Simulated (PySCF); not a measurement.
A PySCF script (with the pyscf-properties extension) for the NMR shieldings of `InChI=1S/C6H13GeNO/c1-4(2)5(3)8-6(7)9/h4H,1-3,7H3/b8-5-`, on a GFN2-xTB geometry:

```python
import basis_set_exchange as bse
import numpy as np
from pyscf import gto, dft
from pyscf.prop import nmr

atoms = """
C    -0.429145    1.263968   -1.755122
C    -0.058288    0.654553   -0.445986
N     0.900645    1.151213    0.208188
C     1.567191    0.809729    1.305008
O     1.425984    1.230945    2.428049
Ge    3.175185   -0.320587    0.849303
C    -0.845551   -0.512444    0.103061
C    -1.833618    0.022376    1.147384
C    -1.568881   -1.328161   -0.962586
H    -0.271132    0.551137   -2.562359
H     0.175966    2.147620   -1.935669
H    -1.481382    1.541444   -1.752613
H     4.413123    0.508946    0.728930
H     3.002913   -1.052080   -0.456364
H     3.434345   -1.323946    1.928896
H    -0.125241   -1.162345    0.622968
H    -2.552000    0.693456    0.680928
H    -1.306403    0.566653    1.927474
H    -2.376057   -0.802130    1.604241
H    -2.325301   -0.733517   -1.468267
H    -0.868397   -1.711262   -1.701070
H    -2.064366   -2.176183   -0.495243
"""
names = dict.fromkeys(["C", "N", "O", "Ge", "H"], "pcSseg-1")
basis = {el: gto.basis.parse(bse.get_basis(n, elements=[el], fmt="nwchem")) for el, n in names.items()}
mol = gto.M(atom=atoms, basis=basis, charge=0, verbose=0)
mf = dft.RKS(mol, xc="PBE0")
mf.grids.level = 2
mf.grids.alignment = dft.numint.BLKSIZE   # the property module wants whole blocks of grid points
mf.conv_tol = 1e-9
mf.kernel()

calc = nmr.RKS(mf)   # GIAO
C = mf.mo_coeff
Co = C[:, mf.mo_occ > 0]
resp = mf.gen_response(singlet=True, hermi=2)
def vind(x):   # induced exchange potential for any number of trial vectors
    d = np.einsum("pi,xij,qj->xpq", C, 2 * x.reshape(-1, C.shape[1], Co.shape[1]), Co, optimize=True)
    return np.einsum("xpq,pi,qj->xij", resp(d - d.transpose(0, 2, 1)), C, Co, optimize=True).ravel()
mo1, _ = nmr.rhf.solve_mo1(calc, with_cphf=vind)
sigma = calc.kernel(mo1)
for i, s in enumerate(sigma):   # ppm
    w = np.linalg.eigvalsh((s + s.T) / 2)
    print("%2d %-2s iso %8.1f  s11 %8.1f  s22 %8.1f  s33 %8.1f" % (i, mol.atom_pure_symbol(i), w.mean(), *w))
```

Problem. What does it print?

Solution. 
```
 0 C  iso    163.2  s11    150.6  s22    155.0  s33    184.2
 1 C  iso     17.6  s11    -53.9  s22    -23.7  s33    130.4
 2 N  iso   -114.0  s11   -270.9  s22   -127.2  s33     55.9
 3 C  iso      4.8  s11    -75.2  s22     13.0  s33     76.5
 4 O  iso   -204.6  s11   -682.8  s22   -237.2  s33    306.1
 5 Ge iso   1595.6  s11   1478.4  s22   1603.3  s33   1705.2
 6 C  iso    141.9  s11    126.8  s22    137.5  s33    161.4
 7 C  iso    160.7  s11    134.4  s22    160.8  s33    186.8
 8 C  iso    166.2  s11    154.7  s22    160.3  s33    183.5
 9 H  iso     29.7  s11     25.8  s22     29.1  s33     34.0
10 H  iso     29.8  s11     25.8  s22     28.2  s33     35.4
11 H  iso     29.7  s11     25.7  s22     29.3  s33     34.0
12 H  iso     27.7  s11     21.8  s22     22.4  s33     38.7
13 H  iso     28.0  s11     21.1  s22     24.8  s33     38.1
14 H  iso     27.9  s11     22.0  s22     22.9  s33     38.9
15 H  iso     29.4  s11     26.2  s22     27.8  s33     34.4
16 H  iso     30.6  s11     27.1  s22     29.2  s33     35.6
17 H  iso     30.1  s11     24.6  s22     29.5  s33     36.1
18 H  iso     30.5  s11     26.6  s22     27.9  s33     37.1
19 H  iso     30.7  s11     27.5  s22     29.4  s33     35.3
20 H  iso     30.4  s11     26.5  s22     28.2  s33     36.5
21 H  iso     30.7  s11     26.5  s22     28.3  s33     37.2
```

These numbers come from an equivalent density-fitted implementation of the same equations, which agrees with the script to about 0.01 ppm for H and up to a few tenths of a ppm for heavy atoms, so last digits may differ.

Relativistic effects, spin–orbit coupling among them, are left out; they matter for Ge and for the light atoms bonded to it.

Size and cost of the density-fitted run: 242 basis functions, 99 s wall time on 1 thread of an Arm Neoverse N1, shared host; peak memory 1.1 GiB.
